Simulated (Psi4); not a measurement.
C5H4N, doublet, at a GFN2-xTB geometry; Psi4 with HF/STO-3G.

A correct input:

Here is a job for Psi4.
```
memory 2 GB

molecule {
0 2
N    -0.00214796    0.00037530    1.31985152
C     0.00227777   -0.00039798   -1.39961823
C     0.01471147    1.13485464    0.66225401
C    -0.01686797   -1.13447785    0.66284790
C    -0.01541045   -1.19366793   -0.73545652
C     0.01780527    1.19324950   -0.73608118
H     0.02633999    2.03995108    1.25450091
H    -0.03042494   -2.03923734    1.25556843
H    -0.02788878   -2.14905875   -1.23579062
H     0.03191292    2.14835564   -1.23691526
}

set {
  basis sto-3g
  reference uhf
}

energy('scf')
print_variables()
```

It converges to -242.97715 Eh.

Edit:
```diff
   reference uhf
+  maxiter 4
 }
```

Q: Predict the outcome of the edited job.

A: maxiter is too small. The run doesn't converge: `Could not converge SCF iterations in 4 iterations.`.

Edit:
```diff
-H    -0.03042494   -2.03923734    1.25556843
+H    -0.01890152   -1.27019177    0.75175598
```

Q: What happens when this is run?

A: Atom 8 was placed far too close to atom 4. The run ends without an error, but with the wrong result: -232.74894 Eh against -242.97715 Eh for the correct input (10.23 Eh). Signs: nuclear repulsion 218.05 Eh in place of 198.90 Eh; <S^2> 0.84 in place of 0.82.

Edit:
```diff
-energy('scf')
+Energy('scf')
 print_variables()
```

Q: What happens when this is run?

A: The driver's name is misspelt. The program stops before any SCF cycle: `NameError: name 'Energy' is not defined`.
